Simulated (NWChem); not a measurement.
System: C$_{5}$H$_{5}$Tl; SMILES of its parts [Tl+].c1cc[cH-]c1

Input file for NWChem:

```
start job
memory heap 200 mb stack 900 mb global 1100 mb
geometry units angstroms noautoz
  Tl     0.000000     0.000000    -0.760622
  C      0.313880    -1.165544     1.698240
  C     -1.011504    -0.658691     1.698240
  C     -0.939024     0.758451     1.698240
  C      0.431156     1.127439     1.698240
  C      1.205493    -0.061656     1.698240
  H      0.597282    -2.217833     1.739220
  H     -1.924714    -1.253397     1.739220
  H     -1.786821     1.443191     1.739220
  H      0.820398     2.145338     1.739220
  H      2.293855    -0.117299     1.739220
end
basis spherical
  * library def2-svp
end
ecp
  Tl library def2-ecp
end
dft
  xc m06-2x
  iterations 150
  mulliken
end
task dft energy
```

Excerpt of the output:

```
             Northwest Computational Chemistry Package (NWChem) 7.3.0
             --------------------------------------------------------

 C5V symmetry detected

                             Geometry "geometry" -> ""
                             -------------------------

 Output coordinates in angstroms (scale by  1.889725989 to convert to a.u.)

  No.       Tag          Charge          X              Y              Z
 ---- ---------------- ---------- -------------- -------------- --------------
    1 Tl                  81.0000     0.00000000     0.00000000    -0.74366440
    2 C                    6.0000    -1.20706840     0.00000000     1.71519760
    3 C                    6.0000    -0.37300465     1.14799027     1.71519760
    4 C                    6.0000     0.97653885     0.70949701     1.71519760
    5 C                    6.0000     0.97653885    -0.70949701     1.71519760
    6 C                    6.0000    -0.37300465    -1.14799027     1.71519760
    7 H                    1.0000    -2.29685195     0.00000000     1.75617760
    8 H                    1.0000    -0.70976629     2.18443601     1.75617760
    9 H                    1.0000     1.85819226     1.35005570     1.75617760
   10 H                    1.0000     1.85819226    -1.35005570     1.75617760
   11 H                    1.0000    -0.70976629    -2.18443601     1.75617760

 Effective nuclear repulsion energy (a.u.)     680.9849878840

      Symmetry information
      --------------------

 Group name             C5v
 Group number             19
 Group order              10
 No. of unique centers     3

                                 NWChem DFT Module
                                 -----------------

 Summary of "ao basis" -> "ao basis" (spherical)
 ------------------------------------------------------------------------------
       Tag                 Description            Shells   Functions and Types
 ---------------- ------------------------------  ------  ---------------------
 Tl                         def2-svp                10       26   4s4p2d
 C                          def2-svp                 6       14   3s2p1d
 H                          def2-svp                 3        5   2s1p

      Symmetry analysis of basis
      --------------------------

        a1         24
        a2          5
        e1         50
        e2         42

            General Information
            -------------------
          SCF calculation type: DFT
          Wavefunction type:  closed shell.
          No. of atoms     :    11
          No. of electrons :    56
           Alpha electrons :    28
            Beta electrons :    28
          Charge           :     0
          Spin multiplicity:     1
          Use of symmetry is: on ; symmetry adaption is: on
          Maximum number of iterations: 150
          AO basis - number of functions:   121
                     number of shells:    55
          Convergence on energy requested:  1.00D-06
          Convergence on density requested:  1.00D-05
          Convergence on gradient requested:  5.00D-04

              XC Information
              --------------
                       M06-2X Method XC Functional
                     Hartree-Fock (Exact) Exchange  0.540
                        M06-2X Exchange Functional  1.000
                      M06-2X Correlation Potential  1.000

             Grid Information
             ----------------
          Grid used for XC integration:  medium
          Radial quadrature: Mura-Knowles
          Angular quadrature: Lebedev.
          Tag              B.-S. Rad. Rad. Pts. Rad. Cut. Ang. Pts.
          ---              ---------- --------- --------- ---------
          Tl                  1.90      123          10.0       590
          C                   0.70       49          10.0       434
          H                   0.35       45          12.0       434
          Grid pruning is: on
          Number of quadrature shells:   217
          Spatial weights used:  Erf1

      Superposition of Atomic Density Guess
      -------------------------------------

 Sum of atomic energies:        -385.85747740

      Non-variational initial energy
      ------------------------------

 Total energy =    -365.953888
 1-e energy   =   -1125.566981
 2-e energy   =     473.132446
 HOMO         =      -0.263587
 LUMO         =       0.028187

      Symmetry analysis of molecular orbitals - initial
      -------------------------------------------------

  Numbering of irreducible representations:

     1 a1          2 a2          3 e1          4 e2

  Orbital symmetries:

     1 a1          2 e1          3 e1          4 e2          5 e2
     6 a1          7 a1          8 e1          9 e1         10 a1
    11 e1         12 e1         13 a1         14 e2         15 e2
    16 e1         17 e1         18 e2         19 e2         20 a1
    21 a1         22 e1         23 e1         24 e2         25 e2
    26 a1         27 e1         28 e1         29 e1         30 e1
    31 a1         32 e2         33 e2         34 a1         35 e2
    36 e2         37 e1         38 e1

     ---------------------------------------------
      Total Density - Mulliken Population Analysis
     ---------------------------------------------

    Atom       Charge   Shell Charges
 -----------   ------   -------------------------------------------------------
    1 Tl  21    20.36   2.90 -0.86  1.17  0.80  3.40  2.58  0.24  0.12  9.68  0.33
    2 C    6     6.23   1.99  0.97  0.34  2.01  0.88  0.04
    3 C    6     6.23   1.99  0.97  0.34  2.01  0.88  0.04
    4 C    6     6.23   1.99  0.97  0.34  2.01  0.88  0.04
    5 C    6     6.23   1.99  0.97  0.34  2.01  0.88  0.04
    6 C    6     6.23   1.99  0.97  0.34  2.01  0.88  0.04
    7 H    1     0.90   0.66  0.21  0.02
    8 H    1     0.90   0.66  0.21  0.02
    9 H    1     0.90   0.66  0.21  0.02
   10 H    1     0.90   0.66  0.21  0.02
   11 H    1     0.90   0.66  0.21  0.02

   convergence    iter        energy       DeltaE   RMS-Dens  Diis-err
 ---------------- ----- ----------------- --------- --------- ---------
 d= 0,ls=0.0,diis     1   -365.6695013244 -6.52D+02  9.52D-03  3.19D-01
 d= 0,ls=0.0,diis     2   -365.7007540926 -3.13D-02  3.85D-03  1.63D-01
 d= 0,ls=0.0,diis     3   -365.7214655266 -2.07D-02  1.09D-03  2.23D-02
 d= 0,ls=0.0,diis     4   -365.7246179027 -3.15D-03  3.03D-04  1.66D-04
 d= 0,ls=0.0,diis     5   -365.7246519984 -3.41D-05  7.18D-05  3.03D-05
  Resetting Diis
 d= 0,ls=0.0,diis     6   -365.7246568182 -4.82D-06  2.92D-05  1.64D-06
 d= 0,ls=0.0,diis     7   -365.7246571203 -3.02D-07  3.69D-06  3.20D-08

         Total DFT energy =     -365.724657120327
      One electron energy =    -1130.885018903753
           Coulomb energy =      522.418224780383
    Exchange-Corr. energy =      -43.738509125888
 Nuclear repulsion energy =      286.480646128930

 Numeric. integr. density =       55.999971440557

                  Occupations of the irreducible representations
                  ----------------------------------------------

                     irrep           alpha         beta
                     --------     --------     --------
                     a1                8.0          8.0
                     a2                0.0          0.0
                     e1               12.0         12.0
                     e2                8.0          8.0

                       DFT Final Molecular Orbital Analysis
                       ------------------------------------

 Vector   26  Occ=2.000000D+00  E=-3.356110D-01  Symmetry=a1
              MO Center=  4.4D-17,  7.1D-17, -2.3D-01, r^2= 4.1D+00
   Bfn.  Coefficient  Atom+Function         Bfn.  Coefficient  Atom+Function
  ----- ------------  ---------------      ----- ------------  ---------------
     3      0.720496   1 Tl s                 1     -0.470982   1 Tl s
     4      0.340201   1 Tl s                32      0.153149   2 C  pz
    46      0.153149   3 C  pz               60      0.153149   4 C  pz
    74      0.153149   5 C  pz               88      0.153149   6 C  pz
    13     -0.142128   1 Tl pz               35      0.095793   2 C  pz

 Vector   27  Occ=2.000000D+00  E=-2.617134D-01  Symmetry=e1
              MO Center= -1.1D-15,  1.1D-15,  1.5D+00, r^2= 3.1D+00
   Bfn.  Coefficient  Atom+Function         Bfn.  Coefficient  Atom+Function
  ----- ------------  ---------------      ----- ------------  ---------------
    74     -0.340053   5 C  pz               32      0.320640   2 C  pz
    77     -0.288276   5 C  pz               35      0.271818   2 C  pz
    46      0.229578   3 C  pz               49      0.194622   3 C  pz
    60     -0.178753   4 C  pz               63     -0.151535   4 C  pz
    11      0.124531   1 Tl px               20      0.098714   1 Tl d  1

 Vector   28  Occ=2.000000D+00  E=-2.617134D-01  Symmetry=e1
              MO Center= -9.1D-15, -8.5D-15,  1.5D+00, r^2= 3.1D+00
   Bfn.  Coefficient  Atom+Function         Bfn.  Coefficient  Atom+Function
  ----- ------------  ---------------      ----- ------------  ---------------
    88      0.347347   6 C  pz               60     -0.299473   4 C  pz
    91      0.294459   6 C  pz               46     -0.262546   3 C  pz
    63     -0.253875   4 C  pz               49     -0.222570   3 C  pz
    32      0.137211   2 C  pz               12      0.124531   1 Tl py
    35      0.116319   2 C  pz               18     -0.098714   1 Tl d -1

[...]
```

Level: M06-2X/def2-SVP with def2 effective core potentials on Tl. Coordinates come from a PBE0/def2-SVP optimisation. No frequency run checked for a minimum. def2 effective core potentials on Tl; no spin-orbit coupling.
